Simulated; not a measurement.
U45+, 47 electrons, occupied as [Kr] 4d10 4f1. All-electron calculation, Dirac Kohn-Sham, PBE, spin-unpolarised, spherical densities, point nucleus; open shells fill j = l - 1/2 first. Program: a radial shooting solver on a logarithmic mesh with Libxc functionals.

Normalised radial functions P(r) = r R(r) (large component), r in bohr:

| r | 4d5/2 |
|---|---|
| 0.000803 | 0.0000 |
| 0.001029 | 0.0000 |
| 0.001329 | 0.0001 |
| 0.001717 | 0.0002 |
| 0.002218 | 0.0004 |
| 0.002865 | 0.0008 |
| 0.003672 | 0.0015 |
| 0.004743 | 0.0031 |
| 0.006127 | 0.0063 |
| 0.007914 | 0.0127 |
| 0.01014 | 0.0245 |
| 0.0131 | 0.0474 |
| 0.01692 | 0.0895 |
| 0.02186 | 0.1635 |
| 0.02824 | 0.2861 |
| 0.03618 | 0.4670 |
| 0.04674 | 0.7212 |
| 0.06038 | 1.0109 |
| 0.07799 | 1.2363 |
| 0.09995 | 1.2288 |
| 0.1291 | 0.8028 |
| 0.1668 | -0.0934 |
| 0.2154 | -1.1872 |
| 0.2783 | -1.9265 |
| 0.3566 | -1.8972 |
| 0.4606 | -1.2339 |
| 0.595 | -0.5086 |
| 0.7686 | -0.1207 |
| 0.985 | -0.0154 |
| 1.272 | -0.0008 |
| 1.644 | 0.0000 |

4d5/2: eigenvalue -2471.3 eV, 1 radial node at r = 0.163 bohr, <r> = 0.324 bohr, 90 % of the charge inside 0.472 bohr.

Run time: the calculation behind this took 0.14 s of wall time on one thread (processor not recorded).
